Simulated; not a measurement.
A set of 12 reactions (group exchange), with CCSD(T)/CBS values in kJ/mol:

| reaction | ΔE |
| --- | --- |
| `O[SiH2]C#C[SiH2]O` + `CSC` → `CSC[SiH2]O` + `C#C[SiH2]O` | 37.1 |
| `C=C(Cl)[SeH]` + CH₄ → `C=C(C)[SeH]` + HCl | -29.7 |
| `C[SiH2][Si](F)(F)F` + `[NH2][ZnH]` → `C[SiH2][Zn][NH2]` + `F[SiH](F)F` | -32.1 |
| `C[CH](O)[SnH3]` + `OCOC[SiH3]` → `[SiH3]C[O][SnH3]` + `CC(O)CO` | -82.3 |
| `C[O][AlH][SeH]` + `FCO[SiH3]` → `FCO[SiH2][SeH]` + `C[O][AlH2]` | 53.6 |
| `CN(C)B(F)F` + `OC(O)[SiH3]` → `C[SiH2]C(O)O` + `CNB(F)F` | -68.1 |
| `[CH3][Zn][CH2]Cl` + `C#N` → `CC#N` + `Cl[CH2][ZnH]` | -1.2 |
| `OC[SeH]` + `CO[SiH2]C` → `CO[SiH](C)[SeH]` + CH₃OH | -116.4 |
| `C#CC[TeH]` + `N[SiH3]` → `N[SiH2][TeH]` + `C#CC` | -108.4 |
| `O[CH2][In]([F])[F]` + `C#C[SiH3]` → `C#C[SiH2]CO` + `[F][InH][F]` | -13.6 |
| `F/C=[CH]\[GeH2][F]` + `[GaH2][Br]` → `[F][GeH2][GaH2]` + `F/C=C/Br` | 177.8 |
| `C[N](C)[AlH][SH]` + `O=[CH][SnH3]` → `[CH3][SnH2][CH]=O` + `C[NH][AlH][SH]` | -64.0 |

Gas-phase electronic energies from the program, PBE0-D4/def2-TZVP geometries. CCSD(T)/CBS is the MP2 limit (def2-TZVPP, def2-QZVPP) plus CCSD(T) − MP2 in def2-TZVPP, frozen cores. This one scheme is used for every species. Double bonds are as drawn, so ΔE can hold a change between cis and trans. DFT in def2-TZVPP. B3LYP here is the variant with VWN-RPA as its local correlation; programs differ in this. Elements past krypton have def2 core potentials. For Br, Ga, Ge, In, Se, Sn, Te outer-core shells are correlated without core-valence functions, which leaves a few kJ/mol of doubt a bond. Scalar relativity is left out up to krypton. Each species was taken in one conformer, which may not be the lowest.

**Question.** Give the mean, mean absolute and largest difference (level minus CCSD(T)/CBS, kJ/mol) for: PBE-D4, PBE0-D4, B3LYP-D4, ωB97X-V, ωB97M-V, PBE0, B3LYP, CCSD/def2-TZVPP, CCSD(T)/def2-TZVPP, MP2/def2-QZVPP, SCS-MP2/def2-QZVPP, HF/CBS(def2), MP2/CBS(def2), CCSD/CBS(def2). (Best estimate.)

**Answer.** The calculation gave: 
| level | mean | mean absolute | largest |
| --- | --- | --- | --- |
| PBE-D4 | 1.5 | 9.0 | -21.3 |
| PBE0-D4 | -0.3 | 6.0 | -14.4 |
| B3LYP-D4 | 1.9 | 5.9 | -12.2 |
| ωB97X-V | 0.8 | 5.0 | -11.9 |
| ωB97M-V | -0.3 | 4.1 | -8.8 |
| PBE0 | 0.1 | 6.0 | -14.7 |
| B3LYP | 2.6 | 6.4 | -12.4 |
| CCSD/def2-TZVPP | 1.4 | 4.0 | 6.1 |
| CCSD(T)/def2-TZVPP | 2.1 | 3.3 | 6.4 |
| MP2/def2-QZVPP | 0.3 | 2.3 | 6.5 |
| SCS-MP2/def2-QZVPP | 1.3 | 2.5 | 5.9 |
| HF/CBS(def2) | 0.2 | 10.0 | -24.5 |
| MP2/CBS(def2) | -0.4 | 3.5 | 6.7 |
| CCSD/CBS(def2) | -0.7 | 1.5 | -2.7 |

The largest T1 diagnostic in the set is 0.017, for `[F][InH][F]` (customary mark 0.02).

CCSD(T)/CBS is a level of theory with its own doubt, and the functionals carry their triple-zeta basis error, so these figures describe this set and don't rank the functionals.

Wall times of runs on species here (2 to 13 atoms): PBE-D4/def2-TZVPP single point (48 runs), 0.25 to 14 s each on 2 to 4 threads, plus one NVIDIA H100 GPU for 2 of the runs; wB97X-V/def2-TZVPP single point (48 runs), 0.6 to 20 s each on 2 to 4 threads, plus one NVIDIA H100 GPU for 2 of the runs; MP2/def2-QZVPP single point (36 runs), 4.7 to 55 s each on 2 to 4 threads, plus one NVIDIA H100 GPU for 3 of the runs; CCSD(T)/def2-TZVPP single point (44 runs), 0.25 s to 7 min each on 2 to 4 threads, plus one NVIDIA H100 GPU for 4 of the runs. They ran on various AMD EPYC, Arm Neoverse and Intel Xeon processors (where recorded). Some hosts and some GPUs were shared, so the times are rough. The program was a development build.
